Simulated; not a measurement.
Two members of one family (AlP nanocrystals, H-capped), computed with an electronic-structure code in the gas phase. The two geometries come from different levels. The structures are stationary points that may keep the symmetry of their start.

First: Al7P8H22⁺, cut from wurtzite, disc (singlet, charge 1, PBE-D4/def2-SVP geometry).

```xyz
37

Al   -2.238   -3.057   -2.372
P    -0.539   -4.103   -0.959
P    -2.236   -0.835   -1.362
Al   -1.739   -0.420    0.945
Al    1.370   -2.699   -0.562
P     0.520   -1.285    1.178
P    -1.453    1.931    1.308
Al   -0.557    2.885    3.369
Al    2.172    0.135    2.179
P     0.914    1.042    4.016
Al   -0.782    0.040   -3.024
P     1.246   -1.208   -2.483
P    -0.214    2.294   -2.312
Al    0.092    3.121   -0.046
P     2.162    2.023    0.641
H    -3.635   -3.813   -2.368
H    -1.286   -2.795   -3.657
H    -0.974   -4.587    0.313
H    -0.101   -5.330   -1.547
H    -3.522   -0.264   -1.629
H    -2.731   -1.128    1.970
H     2.807   -3.342   -0.346
H     0.371   -2.256    2.225
H    -2.724    2.552    1.089
H    -1.633    3.269    4.473
H     0.596    3.852    2.767
H     3.616   -0.481    2.424
H     0.303   -0.059    4.688
H     1.821    1.474    5.033
H    -1.190    0.025   -4.557
H     1.675   -1.913   -3.648
H     2.351   -0.305   -2.362
H    -1.338    3.055   -2.769
H     0.770    2.859   -3.185
H     0.140    4.707   -0.032
H     2.893    1.601   -0.516
H     3.072    3.016    1.117
```

```
              level  HOMO (eV)  LUMO (eV)  gap (eV)
    PBE-D4/def2-SVP      -9.31      -5.12      4.19
   PBE-D4/def2-TZVP      -9.29      -5.39      3.90
r2SCAN-D4/def2-TZVP      -9.55      -5.30      4.25
   PBE0-D4/def2-SVP     -10.37      -4.39      5.97
  LC-ωPBE/def2-TZVP     -12.75      -2.64     10.11
```

Second: Al7P8H24⁺, cut from zinc blende, disc (singlet, charge 1, r2SCAN-D4/def2-SVP geometry).

Cartesian coordinates in Å:
```
Al 3.653 1.669 -1.529
Al 0.879 -1.312 -3.217
Al -0.456 3.145 -1.564
Al 0.628 -0.068 0.675
Al -3.128 1.543 0.799
Al -1.825 -2.910 -0.892
Al -1.959 -1.844 3.350
P 1.999 3.395 -1.725
P 3.019 -0.071 -3.056
P 2.928 0.654 0.563
P 0.345 -1.791 -0.882
P -0.724 1.831 0.476
P 0.273 -0.999 2.872
P -3.247 0.109 2.815
P -2.212 -3.363 1.510
H 5.170 2.107 -1.517
H 1.271 -2.689 -3.896
H -0.164 -0.239 -3.731
H -0.816 2.195 -2.780
H -1.010 4.600 -1.273
H -3.653 0.619 -0.372
H -3.708 2.943 1.267
H -1.621 -4.336 -1.556
H -2.913 -1.818 -1.252
H -2.103 -2.433 4.809
H 2.301 4.043 -2.955
H 2.461 4.410 -0.844
H 3.321 0.456 -4.341
H 4.097 -0.992 -2.960
H 3.795 -0.420 0.895
H 3.220 1.532 1.641
H 1.300 -2.755 -0.443
H -0.267 2.646 1.552
H 0.650 -0.059 3.868
H 1.233 -2.014 3.135
H -3.124 0.911 3.984
H -4.598 -0.295 2.991
H -1.488 -4.514 1.924
H -3.525 -3.887 1.658
```

**Question.** Estimate the same table for the second.

**Answer.** 
```json
{"level": "PBE-D4/def2-SVP", "HOMO (eV)": "-9.26", "LUMO (eV)": "-4.97", "gap (eV)": "4.28"}
{"level": "PBE-D4/def2-TZVP", "HOMO (eV)": "-9.31", "LUMO (eV)": "-5.16", "gap (eV)": "4.15"}
{"level": "r2SCAN-D4/def2-TZVP", "HOMO (eV)": "-9.60", "LUMO (eV)": "-5.02", "gap (eV)": "4.58"}
{"level": "PBE0-D4/def2-SVP", "HOMO (eV)": "-10.48", "LUMO (eV)": "-4.23", "gap (eV)": "6.25"}
{"level": "LC-ωPBE/def2-TZVP", "HOMO (eV)": "-12.99", "LUMO (eV)": "-2.37", "gap (eV)": "10.62"}
```

Wall-clock times: PBE-D4/def2-SVP single point (2 runs, 37 to 39 atoms), 3.5 to 6.5 s each; r2SCAN-D4/def2-TZVP single point (2 runs, 37 to 39 atoms), 6 to 7.5 s each; PBE0-D4/def2-SVP single point (2 runs, 37 to 39 atoms), 5.5 to 10 s each; PBE-D4/def2-TZVP single point (6 runs, 37 to 39 atoms), 4.8 to 17 s each; LC-wPBE/def2-TZVP single point (4 runs, 37 to 39 atoms), 6 to 32 s each; PBE-D4/def2-SVP relaxation (37 atoms), 43 s; r2SCAN-D4/def2-SVP relaxation (39 atoms), 1.9 min. They ran on one NVIDIA H100 GPU, with 2 threads of AMD EPYC 7R13. Launch command of the longest: `dft run in.yaml --threads 2 --pin off --events-out ev --progress --plain --max-ram 32768MiB --backend cuda --devices 0, --max-vram 18GiB`. This isn't a like-for-like benchmark. The hosts and some GPUs were shared with other jobs. The program was a development build.
